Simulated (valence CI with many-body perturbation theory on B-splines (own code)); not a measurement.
## E1 line list for Cn XCVII

Calculated by valence CI with perturbative core correlation (CI+MBPT): six valence electrons over a frozen Dirac-Fock core [Ne], a basis of 9 s, 9 p, 8 d, 6 f, 3 g, 1 h functions for each j, with the one-electron correlation potential Σ1 (screened to all orders), the two-electron term Σ2, the three-electron term Σ3, Breit, model QED; selected single and double excitations, second order for the rest, scaled by the run's own slope (own B-spline code, finite nucleus).

The last digits are not significant, and no measured levels were compared; by estimate large intervals hold to a few tenths of a per cent, small ones and those within an open d or f shell to about a per cent. Among the levels kept, up to 1700 cm⁻¹ of a level comes from second order outside the variational space, and about a tenth of that is noise between levels of different J, which matters for small intervals. The start configuration was taken from a lighter ion of the sequence.

Lines 101 to 150 of 181 in falling wavelength, among levels below 31104 × 10³ cm⁻¹, chosen from the strongest by gf and those to the six lowest levels. Wavelengths and rates use the calculated energies. Electric multipoles are in the length gauge with retardation, E1 and E2 with the static RPA response of the core. Weak lines are less certain than strong ones. Lines between different terms over intervals too small for the method are left out, as are lines whose strength nearly cancels. The highest levels of a list are the least certain.

Levels are named by their leading jj configuration (3d3/2^4 stands for four electrons in 3d with j = 3/2), which in mixed levels can hold well under half, so a name can repeat and another be missing. Letters in brackets count levels of one name in rising energy.

| λ vac (Å) | Upper | Lower | A (s⁻¹) | S (a.u.) |
| --- | --- | --- | --- | --- |
| 12.87 | (3s^2 3p1/2^2 3d3/2 3d5/2) J=3 | (3s^2 3p1/2^2 3p3/2 3d3/2) J=3 | 6.16e+11 | 4.53e-03 |
| 12.83 | (3s^2 3p1/2^2 3p3/2 3d5/2) J=2 | (3s^2 3p1/2^2 3p3/2^2) J=2 | 2.24e+12 | 1.17e-02 |
| 12.71 | (3s^2 3p1/2^2 3d5/2^2) J=2 | (3s^2 3p1/2^2 3p3/2 3d5/2) J=3 | 9.09e+11 | 4.61e-03 |
| 12.67 | (3s^2 3p1/2^2 3d3/2 3d5/2) J=3 | (3s^2 3p1/2^2 3p3/2 3d3/2) J=2 | 2.74e+12 | 1.93e-02 |
| 12.64 | (3s^2 3p1/2^2 3d3/2 3d5/2) J=2 | (3s^2 3p1/2^2 3p3/2 3d3/2) J=1 | 2.16e+12 | 1.08e-02 |
| 12.64 | (3s^2 3p1/2^2 3p3/2 3d5/2) J=1 | (3s^2 3p1/2^2 3p3/2^2) J=0 | 3.41e+12 | 1.02e-02 |
| 12.63 | (3s^2 3p1/2^2 3d3/2 3d5/2) J=2 | (3s^2 3p1/2^2 3p3/2 3d3/2) J=3 | 9.91e+10 | 4.92e-04 |
| 12.56 | (3s^2 3p1/2^2 3d3/2 3d5/2) J=4 | (3s^2 3p1/2^2 3p3/2 3d3/2) J=3 | 3.57e+12 | 3.15e-02 |
| 12.51 | (3s^2 3p1/2^2 3d3/2 3d5/2) J=1 | (3s^2 3p1/2^2 3p3/2 3d3/2) J=0 | 1.82e+12 | 5.27e-03 |
| 12.50 | (3s^2 3p1/2^2 3d3/2 3d5/2) J=1 | (3s^2 3p1/2^2 3p3/2 3d3/2) J=1 | 1.66e+12 | 4.81e-03 |
| 12.47 | (3s^2 3p1/2^2 3p3/2 3d5/2) J=3 | (3s^2 3p1/2^2 3p3/2^2) J=2 | 5.88e+12 | 3.94e-02 |
| 12.44 | (3s^2 3p1/2^2 3d3/2 3d5/2) J=2 | (3s^2 3p1/2^2 3p3/2 3d3/2) J=2 | 1.31e+12 | 6.21e-03 |
| 12.42 | (3s^2 3p1/2^2 3d5/2^2) J=0 | (3s^2 3p1/2^2 3p3/2 3d5/2) J=1 | 7.87e+12 | 7.44e-03 |
| 12.37 | (3s^2 3p1/2^2 3d5/2^2) J=4 | (3s^2 3p1/2^2 3p3/2 3d5/2) J=4 | 1.82e+12 | 1.53e-02 |
| 12.35 | (3s^2 3p1/2^2 3d5/2^2) J=2 | (3s^2 3p1/2^2 3p3/2 3d5/2) J=2 | 4.56e+12 | 2.12e-02 |
| 12.30 | (3s^2 3p1/2^2 3d3/2 3d5/2) J=1 | (3s^2 3p1/2^2 3p3/2 3d3/2) J=2 | 2.12e+11 | 5.85e-04 |
| 12.21 | (3s^2 3p1/2^2 3p3/2 3d5/2) J=1 | (3s^2 3p1/2^2 3p3/2^2) J=2 | 3.97e+11 | 1.07e-03 |
| 8.097 | (3s^2 3p1/2^2 3d5/2^2) J=4 | (3s^2 3p1/2^2 3p3/2 3d3/2) J=3 | 6.45e+09 | 1.52e-05 |
| 8.011 | (3s^2 3p1/2^2 3d5/2^2) J=2 | (3s^2 3p1/2^2 3p3/2 3d3/2) J=1 | 7.44e+09 | 9.43e-06 |
| 8.003 | (3s^2 3p1/2^2 3d5/2^2) J=2 | (3s^2 3p1/2^2 3p3/2 3d3/2) J=3 | 1.60e+09 | 2.02e-06 |
| 7.929 | (3s^2 3p1/2^2 3d5/2^2) J=2 | (3s^2 3p1/2^2 3p3/2 3d3/2) J=2 | 2.62e+09 | 3.22e-06 |
| 7.790 | (3s^2 3p1/2^2 3d5/2^2) J=0 | (3s^2 3p1/2^2 3p3/2 3d3/2) J=1 | 4.71e+08 | 1.10e-07 |
| 4.894 | (3s^2 3p1/2 3p3/2^3) J=1 | (3s^2 3p1/2^2 3p3/2 3d3/2) J=0 | 1.13e+10 | 1.97e-06 |
| 4.893 | (3s^2 3p1/2 3p3/2^3) J=1 | (3s^2 3p1/2^2 3p3/2 3d3/2) J=1 | 2.25e+10 | 3.90e-06 |
| 4.868 | (3s^2 3p1/2 3p3/2^3) J=2 | (3s^2 3p1/2^2 3p3/2 3d3/2) J=1 | 7.44e+10 | 2.12e-05 |
| 4.865 | (3s^2 3p1/2 3p3/2^3) J=2 | (3s^2 3p1/2^2 3p3/2 3d3/2) J=3 | 1.21e+08 | 3.44e-08 |
| 4.862 | (3s^2 3p1/2 3p3/2^3) J=1 | (3s^2 3p1/2^2 3p3/2 3d3/2) J=2 | 1.09e+08 | 1.85e-08 |
| 4.837 | (3s^2 3p1/2 3p3/2^3) J=2 | (3s^2 3p1/2^2 3p3/2 3d3/2) J=2 | 6.52e+10 | 1.82e-05 |
| 4.560 | (3s 3p1/2^2 3p3/2^2 3d3/2) J=4 | (3s^2 3p1/2^2 3p3/2 3d5/2) J=3 | 3.27e+11 | 1.38e-04 |
| 4.522 | (3s 3p1/2^2 3p3/2^2 3d3/2) J=3 | (3s^2 3p1/2^2 3p3/2 3d5/2) J=2 | 1.30e+11 | 4.14e-05 |
| 4.502 | (3s 3p1/2^2 3p3/2^2 3d3/2) J=2 [b] | (3s^2 3p1/2^2 3p3/2 3d5/2) J=1 | 1.89e+11 | 4.25e-05 |
| 3.793 | (3s 3p1/2^2 3p3/2^2 3d3/2) J=2 [a] | (3s^2 3p1/2^2 3p3/2 3d3/2) J=1 | 1.16e+13 | 1.56e-03 |
| 3.791 | (3s 3p1/2^2 3p3/2^2 3d3/2) J=2 [a] | (3s^2 3p1/2^2 3p3/2 3d3/2) J=3 | 8.12e+10 | 1.09e-05 |
| 3.787 | (3s 3p1/2^2 3p3/2^2 3d3/2) J=1 [a] | (3s^2 3p1/2^2 3p3/2 3d3/2) J=0 | 1.35e+13 | 1.09e-03 |
| 3.786 | (3s 3p1/2^2 3p3/2^2 3d3/2) J=1 [a] | (3s^2 3p1/2^2 3p3/2 3d3/2) J=1 | 9.40e+12 | 7.55e-04 |
| 3.774 | (3s 3p1/2^2 3p3/2^2 3d3/2) J=2 [a] | (3s^2 3p1/2^2 3p3/2 3d3/2) J=2 | 5.36e+12 | 7.11e-04 |
| 3.772 | (3s 3p1/2^2 3p3/2^2 3d3/2) J=3 | (3s^2 3p1/2^2 3p3/2 3d3/2) J=3 | 1.28e+12 | 2.37e-04 |
| 3.767 | (3s 3p1/2^2 3p3/2^2 3d3/2) J=1 [a] | (3s^2 3p1/2^2 3p3/2 3d3/2) J=2 | 4.64e+11 | 3.68e-05 |
| 3.766 | (3s 3p1/2^2 3p3/2^2 3d3/2) J=4 | (3s^2 3p1/2^2 3p3/2 3d3/2) J=3 | 2.57e+13 | 6.09e-03 |
| 3.763 | (3s^2 3p1/2 3p3/2^2 3d3/2) J=1 [a] | (3s^2 3p1/2^2 3p3/2^2) J=0 | 5.70e+12 | 4.50e-04 |
| 3.755 | (3s 3p1/2^2 3p3/2^2 3d3/2) J=3 | (3s^2 3p1/2^2 3p3/2 3d3/2) J=2 | 2.55e+13 | 4.67e-03 |
| 3.746 | (3s 3p1/2^2 3p3/2^3) J=2 | (3s^2 3p1/2^2 3p3/2^2) J=2 | 4.15e+13 | 5.38e-03 |
| 3.743 | (3s 3p1/2^2 3p3/2^2 3d3/2) J=1 [b] | (3s^2 3p1/2^2 3p3/2 3d3/2) J=0 | 6.65e+11 | 5.16e-05 |
| 3.741 | (3s 3p1/2^2 3p3/2^2 3d3/2) J=1 [b] | (3s^2 3p1/2^2 3p3/2 3d3/2) J=1 | 1.54e+12 | 1.19e-04 |
| 3.736 | (3s^2 3p1/2 3p3/2 3d3/2^2) J=2 | (3s^2 3p1/2^2 3p3/2 3d3/2) J=1 | 4.16e+12 | 5.35e-04 |
| 3.735 | (3s^2 3p1/2 3p3/2 3d3/2^2) J=2 | (3s^2 3p1/2^2 3p3/2 3d3/2) J=3 | 9.05e+11 | 1.16e-04 |
| 3.732 | (3s^2 3p1/2 3p3/2^2 3d3/2) J=1 [b] | (3s^2 3p1/2^2 3p3/2^2) J=0 | 1.32e+13 | 1.02e-03 |
| 3.724 | (3s^2 3p1/2 3p3/2^2 3d3/2) J=1 [a] | (3s^2 3p1/2^2 3p3/2^2) J=2 | 1.13e+13 | 8.66e-04 |
| 3.723 | (3s 3p1/2^2 3p3/2^2 3d3/2) J=1 [b] | (3s^2 3p1/2^2 3p3/2 3d3/2) J=2 | 3.48e+13 | 2.66e-03 |
| 3.722 | (3s^2 3p1/2 3p3/2 3d3/2^2) J=1 [a] | (3s^2 3p1/2^2 3p3/2 3d3/2) J=0 | 4.57e+12 | 3.49e-04 |

Time and hardware: the calculation behind this took 5.1 min of wall time on one thread of Intel Xeon at 2.3 GHz. The host was shared with other jobs.
